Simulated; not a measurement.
Nudged elastic band run: AlFH$_{8}$N$_{2}$Si

input.yaml

```yaml
crystal:
  periodic: [false, false, false]
  atoms:
    - { symbol: Al, position_ang: [0.111104, -0.30484, -0.08478] }
    - { symbol: F, position_ang: [-0.052134, -1.267427, 1.269482] }
    - { symbol: "N", position_ang: [1.651116, -0.310616, -0.947127] }
    - { symbol: H, position_ang: [2.487557, -0.768294, -0.604988] }
    - { symbol: H, position_ang: [1.830525, 0.114182, -1.848487] }
    - { symbol: "N", position_ang: [-1.344536, 0.499974, -0.713216] }
    - { symbol: H, position_ang: [-2.269861, 0.368286, -0.320948] }
    - { symbol: H, position_ang: [-1.412538, 0.98024, -1.602795] }
    - { symbol: Si, position_ang: [-0.107665, 2.641248, 1.132013] }
    - { symbol: H, position_ang: [0.61908, 3.550364, 2.073628] }
    - { symbol: H, position_ang: [0.236492, 3.035676, -0.260814] }
    - { symbol: H, position_ang: [-1.56644, 2.71423, 1.41011] }
    - { symbol: H, position_ang: [0.4091, 1.261777, 1.438122] }
basis:
  gaussian: { orbitals: def2-SVP }
hamiltonian:
  xc: pbe0
  dispersion: d4
neb:
  order_check: false
  images: 7
  f_tol: 0.05
  max_iterations: 60
  final_atoms:
    - { symbol: Al, position_ang: [-0.0215983, 0.54346737, -0.33604488] }
    - { symbol: F, position_ang: [-0.0016543, -0.04084487, 1.68314053] }
    - { symbol: "N", position_ang: [1.47417706, 0.05126936, -1.16213067] }
    - { symbol: H, position_ang: [1.65030328, -0.86810652, -1.55144096] }
    - { symbol: H, position_ang: [2.28758232, 0.64233592, -1.2853866] }
    - { symbol: "N", position_ang: [-1.55829382, -0.26812971, -0.73859969] }
    - { symbol: H, position_ang: [-1.82439574, -0.50310649, -1.68791147] }
    - { symbol: H, position_ang: [-2.34815782, -0.40190061, -0.11904018] }
    - { symbol: Si, position_ang: [0.16057732, 2.78317333, 0.7060595] }
    - { symbol: H, position_ang: [0.25366068, 2.43445708, 2.2068388] }
    - { symbol: H, position_ang: [1.40638533, 3.58997718, 0.49559696] }
    - { symbol: H, position_ang: [-1.00754768, 3.72024217, 0.67290109] }
    - { symbol: H, position_ang: [0.12076169, 0.83196578, 2.05621758] }
  initial_path:
    images:
      - { positions_ang: [[0.111104, -0.30484, -0.08478], [-0.052134, -1.267427, 1.269482], [1.651116, -0.310616, -0.947127], [2.487557, -0.768294, -0.604988], [1.830525, 0.114182, -1.848487], [-1.344536, 0.499974, -0.713216], [-2.269861, 0.368286, -0.320948], [-1.412538, 0.98024, -1.602795], [-0.107665, 2.641248, 1.132013], [0.61908, 3.550364, 2.073628], [0.236492, 3.035676, -0.260814], [-1.56644, 2.71423, 1.41011], [0.4091, 1.261777, 1.438122]] }
      - { positions_ang: [[0.07938407, -0.22826115, -0.06547909], [-0.02998649, -0.95503825, 1.46002727], [1.64374327, -0.23623848, -0.96284826], [2.38273801, -0.81000309, -0.77426451], [1.89264422, 0.31085343, -1.70920509], [-1.43398595, 0.383547, -0.76601822], [-2.29745743, 0.08285931, -0.44473287], [-1.54830289, 0.95019416, -1.58683067], [-0.04107428, 2.59973713, 1.05846788], [0.65672789, 3.28654094, 2.09616401], [0.42251149, 3.08916909, -0.21748816], [-1.46897888, 2.80096762, 1.28488378], [0.33383698, 1.24047228, 1.56752394]] }
      - { positions_ang: [[0.04766415, -0.1516823, -0.04617818], [-0.00783899, -0.6426495, 1.65057254], [1.63637054, -0.16186095, -0.97856952], [2.27791901, -0.85171217, -0.94354103], [1.95476343, 0.50752485, -1.56992319], [-1.52343589, 0.26712001, -0.81882043], [-2.32505386, -0.20256737, -0.56851775], [-1.68406779, 0.92014833, -1.57086634], [0.02551644, 2.55822625, 0.98492276], [0.69437578, 3.02271787, 2.11870002], [0.60853098, 3.14266219, -0.17416233], [-1.37151776, 2.88770524, 1.15965756], [0.25857395, 1.21916756, 1.69692588]] }
      - { positions_ang: [[0.01594422, -0.07510345, -0.02687727], [0.01430852, -0.33026075, 1.84111782], [1.62899782, -0.08748343, -0.99429078], [2.17310002, -0.89342126, -1.11281754], [2.01688265, 0.70419628, -1.43064128], [-1.61288584, 0.15069301, -0.87162265], [-2.35265029, -0.48799406, -0.69230262], [-1.81983268, 0.89010249, -1.55490202], [0.09210717, 2.51671538, 0.91137765], [0.73202367, 2.75889481, 2.14123603], [0.79455047, 3.19615528, -0.13083649], [-1.27405665, 2.97444287, 1.03443134], [0.18331093, 1.19786284, 1.82632781]] }
      - { positions_ang: [[-0.01577571, 0.0014754, -0.00757636], [0.03645602, -0.017872, 2.03166309], [1.62162509, -0.01310591, -1.01001204], [2.06828102, -0.93513035, -1.28209406], [2.07900187, 0.90086771, -1.29135937], [-1.70233579, 0.03426601, -0.92442486], [-2.38024673, -0.77342075, -0.8160875], [-1.95559757, 0.86005665, -1.53893769], [0.15869789, 2.47520451, 0.83783253], [0.76967157, 2.49507174, 2.16377205], [0.98056996, 3.24964838, -0.08751066], [-1.17659553, 3.06118049, 0.90920512], [0.10804791, 1.17655812, 1.95572975]] }
      - { positions_ang: [[-0.01723136, 0.13697339, -0.08969349], [0.02692844, -0.02361522, 1.94453245], [1.58476308, 0.00298791, -1.0480417], [1.96378659, -0.91837439, -1.34943078], [2.13114698, 0.83623476, -1.28986618], [-1.6663253, -0.04133292, -0.87796857], [-2.24128398, -0.70584218, -1.03404349], [-2.05373764, 0.54456734, -1.18396331], [0.15916775, 2.55219671, 0.80488927], [0.64066884, 2.47991808, 2.17453873], [1.0870238, 3.33473058, 0.05826625], [-1.13433357, 3.22594591, 0.85012911], [0.11122635, 1.09041003, 1.98085171]] }
      - { positions_ang: [[-0.018687, 0.27247138, -0.17181062], [0.01740086, -0.02935843, 1.85740181], [1.54790107, 0.01908173, -1.08607136], [1.85929215, -0.90161843, -1.41676751], [2.1832921, 0.77160181, -1.28837299], [-1.63031481, -0.11693185, -0.83151227], [-2.10232123, -0.63826362, -1.25199948], [-2.1518777, 0.22907802, -0.82898893], [0.1596376, 2.62918892, 0.77194601], [0.51166612, 2.46476441, 2.18530542], [1.19347764, 3.41981278, 0.20404315], [-1.0920716, 3.39071133, 0.7910531], [0.1144048, 1.00426195, 2.00597366]] }
      - { positions_ang: [[-0.02014265, 0.40796938, -0.25392775], [0.00787328, -0.03510165, 1.77027117], [1.51103907, 0.03517554, -1.12410101], [1.75479772, -0.88486248, -1.48410424], [2.23543721, 0.70696886, -1.2868798], [-1.59430431, -0.19253078, -0.78505598], [-1.96335849, -0.57068505, -1.46995547], [-2.25001776, -0.0864113, -0.47401456], [0.16010746, 2.70618112, 0.73900276], [0.3826634, 2.44961075, 2.19607211], [1.29993149, 3.50489498, 0.34982005], [-1.04980964, 3.55547675, 0.7319771], [0.11758324, 0.91811387, 2.03109562]] }
      - { positions_ang: [[-0.0215983, 0.54346737, -0.33604488], [-0.0016543, -0.04084487, 1.68314053], [1.47417706, 0.05126936, -1.16213067], [1.65030328, -0.86810652, -1.55144096], [2.28758232, 0.64233592, -1.2853866], [-1.55829382, -0.26812971, -0.73859969], [-1.82439574, -0.50310649, -1.68791147], [-2.34815782, -0.40190061, -0.11904018], [0.16057732, 2.78317333, 0.7060595], [0.25366068, 2.43445708, 2.2068388], [1.40638533, 3.58997718, 0.49559696], [-1.00754768, 3.72024217, 0.67290109], [0.12076169, 0.83196578, 2.05621758]] }
```

Launched with:

```bash
$ dft run input.yaml --threads 4 --pin off --max-ram 5120MiB --backend cpu --events-out ev --progress --plain --runs-dir out
```

Output, in part (warnings, iteration lines, the closing report on the highest movable image, with atoms numbered from 0):

```
NEB end point (image 0): max|allowed force component| = 1.911e-2 eV/Å (the criterion of neb.relax_end_points is 1.000e-2)
NEB end point (image 8): max|allowed force component| = 2.196e-2 eV/Å (the criterion of neb.relax_end_points is 1.000e-2)
NEB iter   1: max|band force component| = 6.744e1 eV/Å  barrier→ = 13.5844 eV  barrier← = 12.0247 eV  Δτ_max = 0.2000 Å  (237 SCF iters)
NEB iter   2: max|band force component| = 1.396e1 eV/Å  barrier→ = 4.2370 eV  barrier← = 2.6773 eV  Δτ_max = 0.2000 Å  (199 SCF iters)
NEB iter   3: max|band force component| = 7.050e0 eV/Å  barrier→ = 2.8880 eV  barrier← = 1.3283 eV  Δτ_max = 0.2000 Å  (193 SCF iters)
NEB iter   4: max|band force component| = 2.470e0 eV/Å  barrier→ = 2.0561 eV  barrier← = 0.4964 eV  Δτ_max = 0.1943 Å  (192 SCF iters)
NEB iter   5: max|band force component| = 1.234e0 eV/Å  barrier→ = 1.9480 eV  barrier← = 0.3883 eV  Δτ_max = 0.1993 Å  (192 SCF iters)
NEB iter   6: max|band force component| = 1.369e0 eV/Å  barrier→ = 1.9026 eV  barrier← = 0.3429 eV  Δτ_max = 0.1009 Å  (190 SCF iters)
NEB iter   7: max|band force component| = 1.169e0 eV/Å  barrier→ = 1.8737 eV  barrier← = 0.3140 eV  Δτ_max = 0.1019 Å  (188 SCF iters)
NEB iter   8: max|band force component| = 1.012e0 eV/Å  barrier→ = 1.8331 eV  barrier← = 0.2734 eV  Δτ_max = 0.1001 Å  (188 SCF iters)
NEB iter   9: max|band force component| = 5.395e-1 eV/Å  barrier→ = 1.8118 eV  barrier← = 0.2521 eV  Δτ_max = 0.1024 Å  (193 SCF iters)
NEB iter  10: max|band force component| = 4.036e-1 eV/Å  barrier→ = 1.7865 eV  barrier← = 0.2268 eV  CI = image 4  Δτ_max = 0.1002 Å  (186 SCF iters)
NEB iter  11: max|band force component| = 3.506e-1 eV/Å  barrier→ = 1.8279 eV  barrier← = 0.2683 eV  CI = image 4  Δτ_max = 0.1005 Å  (189 SCF iters)
NEB iter  12: max|band force component| = 3.692e-1 eV/Å  barrier→ = 1.8331 eV  barrier← = 0.2735 eV  CI = image 4  Δτ_max = 0.0501 Å  (186 SCF iters)
NEB iter  13: max|band force component| = 2.970e-1 eV/Å  barrier→ = 1.8309 eV  barrier← = 0.2713 eV  CI = image 4  Δτ_max = 0.0503 Å  (181 SCF iters)
NEB iter  14: max|band force component| = 1.629e-1 eV/Å  barrier→ = 1.8296 eV  barrier← = 0.2699 eV  CI = image 4  Δτ_max = 0.0502 Å  (182 SCF iters)
NEB iter  15: max|band force component| = 2.194e-1 eV/Å  barrier→ = 1.8295 eV  barrier← = 0.2698 eV  CI = image 4  Δτ_max = 0.0251 Å  (179 SCF iters)
NEB iter  16: max|band force component| = 1.771e-1 eV/Å  barrier→ = 1.8293 eV  barrier← = 0.2696 eV  CI = image 4  Δτ_max = 0.0251 Å  (174 SCF iters)
NEB iter  17: max|band force component| = 8.920e-2 eV/Å  barrier→ = 1.8292 eV  barrier← = 0.2695 eV  CI = image 4  Δτ_max = 0.0250 Å  (176 SCF iters)
NEB iter  18: max|band force component| = 8.342e-2 eV/Å  barrier→ = 1.8292 eV  barrier← = 0.2695 eV  CI = image 4  Δτ_max = 0.0250 Å  (167 SCF iters)
NEB iter  19: max|band force component| = 8.498e-2 eV/Å  barrier→ = 1.8291 eV  barrier← = 0.2694 eV  CI = image 4  Δτ_max = 0.0125 Å  (177 SCF iters)
NEB iter  20: max|band force component| = 7.477e-2 eV/Å  barrier→ = 1.8291 eV  barrier← = 0.2694 eV  CI = image 4  Δτ_max = 0.0125 Å  (163 SCF iters)
NEB iter  21: max|band force component| = 4.734e-2 eV/Å  barrier→ = 1.8290 eV  barrier← = 0.2693 eV  CI = image 4  Δτ_max = 0.0000 Å  (343 SCF iters)
Total energy: -20282.15123993 eV, -745.3553103314 hartree
Atom 0 at    -0.024908     0.313957    -0.164620 Å, force     0.001412     0.000225     0.000608 eV/Å
Atom 1 at    -0.092426    -0.307119     1.639457 Å, force    -0.001976    -0.008152    -0.000577 eV/Å
Atom 2 at     1.511256     0.097955    -1.017453 Å, force     0.008802    -0.003392    -0.005433 eV/Å
Atom 3 at     1.706968    -0.649218    -1.673717 Å, force    -0.002204    -0.001489    -0.001053 eV/Å
Atom 4 at     2.322944     0.694844    -0.916110 Å, force     0.000589     0.002783     0.003329 eV/Å
Atom 5 at    -1.584385    -0.164399    -0.857171 Å, force    -0.007000    -0.003350     0.002369 eV/Å
Atom 6 at    -2.421631    -0.374614    -0.326993 Å, force    -0.001950    -0.001930    -0.000686 eV/Å
Atom 7 at    -1.807828    -0.090239    -1.842521 Å, force    -0.001582     0.001213    -0.002618 eV/Å
Atom 8 at     0.181473     2.646021     1.036548 Å, force     0.000808     0.005791    -0.001301 eV/Å
Atom 9 at     0.743276     2.951797     2.396844 Å, force    -0.003189    -0.002039     0.000734 eV/Å
Atom 10 at     1.146758     3.243713     0.054869 Å, force    -0.001143    -0.003456     0.003994 eV/Å
Atom 11 at    -1.114766     3.385713     0.923174 Å, force    -0.000175     0.002822    -0.000681 eV/Å
Atom 12 at     0.025068     0.766388     1.687892 Å, force     0.007608     0.010975     0.001317 eV/Å
Dipole moment:    -0.034955    -0.145644    -0.189254 e Å
```

The run converged. The profile has 2 maxima (images 4, 6) with wells between them (image 5): this band takes more than one step, which may be the mechanism or a detour left from its start path. Neighbouring images differ by up to 1.6 eV, so the band resolves the path poorly. A vibrational analysis at the climbing image gives 2 clearly imaginary modes (562i, 60i cm⁻¹): a point of higher order. A lower path may pass nearby, or the ends, which weren't checked, may share the extra mode. The orbitals stay closed-shell, which can raise the energy where a bond breaks towards radicals; this wasn't checked here.

Final band (atoms are numbered from 1 in the order of the input):

```
image  path coordinate (Å)  energy (kcal/mol)  Si9–H13 (Å)  Al1–Si9 (Å)  F2–H13 (Å)
    0                 0.00                0.0         1.50         3.19        2.58
    1                 1.21                1.7         1.50         3.20        2.64
    2                 2.42                4.9         1.51         3.22        2.48
    3                 3.64                5.6         1.50         3.26        2.16
    4                 4.86               42.2         2.00         2.63        1.08
    5                 6.24               36.0         2.37         2.48        0.96
    6                 7.63               37.0         2.40         2.47        0.96
    7                 9.03               36.4         2.44         2.47        0.95
    8                10.42               36.0         2.37         2.48        0.96
```

Time of the run: 5.1 min on 4 threads of Arm Neoverse V1 (shared host), peak memory 0.29 GiB.
